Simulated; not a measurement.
C₃H₂F₄, SMILES F/C=C/C(F)(F)F.

Coordinates come from a ωB97X-D3(BJ)/def2-SVP optimisation.

Two levels are set side by side: PBE/def2-SVPD and CAM-B3LYP/def2-SVPD. Energy differences of separate SCF runs at the same geometry; the states with an electron removed or added have multiplicity 2 and 2. Differences are taken from unrounded values.

```
quantity                           CAM-B3LYP    PBE  PBE minus CAM-B3LYP
---------------------------------  ---------  -----  -------------------
vertical ionisation energy (eV)        11.25  10.92                -0.33
vertical singlet–triplet gap (eV)       4.39   4.46                 0.07
```
